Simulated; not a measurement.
Values are calculated unless marked as measured or tabulated.
Species: Es4+. Configuration: [Rn] 5f9.

Level of theory: scalar-relativistic Kohn-Sham, SCAN, spin-polarised, spherical densities, finite nucleus; open shells are filled with parallel spins first (spin-orbit coupling, left out, can overturn this in heavy ions); meta-GGA in the generalised Kohn-Sham scheme; Fermi nuclear charge, rms radius 5.85 fm (estimated from 0.836 A^(1/3) + 0.57 fm) (a radial shooting solver on a logarithmic mesh with Libxc functionals).

Energy parts (eV):
total: -919648.59
kinetic: 1117687.61
electron-nucleus: -2356861.84
Hartree: 334219.31
exchange-correlation: -14693.66

Orbitals (lengths in bohr, moments of r in powers of bohr; <r^-3> diverges for s and p1/2; r(90%) holds 90 % of the orbital's charge):
\begin{tabular}{lrrrrrr}
orbital & occ. & eigenvalue (eV) & <r^-3> & r(90%) & <r^2> & <r^4> \\ \hline
1s up & 1 & -139178.2 & - & 0.0228 & 0.0002113 & 1.313e-07 \\
1s down & 1 & -139178.2 & - & 0.0228 & 0.0002113 & 1.313e-07 \\
2s up & 1 & -26862.59 & - & 0.0802 & 0.003123 & 0.00001727 \\
2s down & 1 & -26862.53 & - & 0.0802 & 0.003123 & 0.00001727 \\
2p up & 3 & -21697.78 & 65370 & 0.0799 & 0.002916 & 0.00001708 \\
2p down & 3 & -21697.72 & 65370 & 0.0799 & 0.002916 & 0.00001708 \\
3s up & 1 & -6991.836 & - & 0.194 & 0.02002 & 0.0006066 \\
3s down & 1 & -6991.189 & - & 0.194 & 0.02002 & 0.0006065 \\
3p up & 3 & -5577.625 & 16340 & 0.207 & 0.02218 & 0.0007703 \\
3p down & 3 & -5576.870 & 16340 & 0.207 & 0.02217 & 0.0007702 \\
3d up & 5 & -4482.727 & 1684 & 0.195 & 0.01863 & 0.0006034 \\
3d down & 5 & -4482.037 & 1684 & 0.195 & 0.01862 & 0.0006032 \\
4s up & 1 & -1899.522 & - & 0.406 & 0.09095 & 0.01179 \\
4s down & 1 & -1898.986 & - & 0.406 & 0.09096 & 0.01179 \\
4p up & 3 & -1437.628 & 4469 & 0.445 & 0.1083 & 0.01703 \\
4p down & 3 & -1437.163 & 4467 & 0.445 & 0.1083 & 0.01702 \\
4d up & 5 & -1018.629 & 426.6 & 0.471 & 0.1174 & 0.02103 \\
4d down & 5 & -1018.053 & 426.5 & 0.471 & 0.1173 & 0.02100 \\
4f up & 7 & -593.7176 & 97.93 & 0.476 & 0.1118 & 0.02170 \\
4f down & 7 & -592.7891 & 97.93 & 0.476 & 0.1117 & 0.02163 \\
5s up & 1 & -473.1307 & - & 0.814 & 0.3742 & 0.1948 \\
5s down & 1 & -470.3887 & - & 0.813 & 0.3730 & 0.1939 \\
5p up & 3 & -326.1958 & 1134 & 0.926 & 0.4790 & 0.3245 \\
5p down & 3 & -322.7757 & 1142 & 0.927 & 0.4785 & 0.3251 \\
5d up & 5 & -182.9370 & 92.13 & 1.09 & 0.6419 & 0.6141 \\
5d down & 5 & -179.2060 & 92.33 & 1.09 & 0.6450 & 0.6245 \\
5f up & 7 & -51.7273 & 11.96 & 1.63 & 1.293 & 3.100 \\
5f down & 2 & -48.1619 & 11.74 & 1.66 & 1.340 & 3.411 \\
6s up & 1 & -103.1244 & - & 1.77 & 1.744 & 4.311 \\
6s down & 1 & -102.0380 & - & 1.78 & 1.767 & 4.434 \\
6p up & 3 & -67.4684 & 189.0 & 2.18 & 2.609 & 9.791 \\
6p down & 3 & -66.3559 & 189.2 & 2.19 & 2.630 & 9.986 \\
\end{tabular}

The highest occupied level is 5f down at -48.162 eV. The electron density at the nucleus is 1.255e+07 e/bohr^3 (large components only). For comparison, the ionisation energy in NIST's Atomic Spectra Database is 54 eV (theoretical). In exact Kohn-Sham theory the highest level is minus the ionisation energy, but local and semilocal functionals leave it too shallow, through self-interaction and a potential that decays too fast; potentials with the right tail come closer.

Empty levels of this run are not shown, since the potential may be unsettled where no density lies.

Time and hardware: the calculation behind this took 0.33 s of wall time on one thread (processor not recorded).
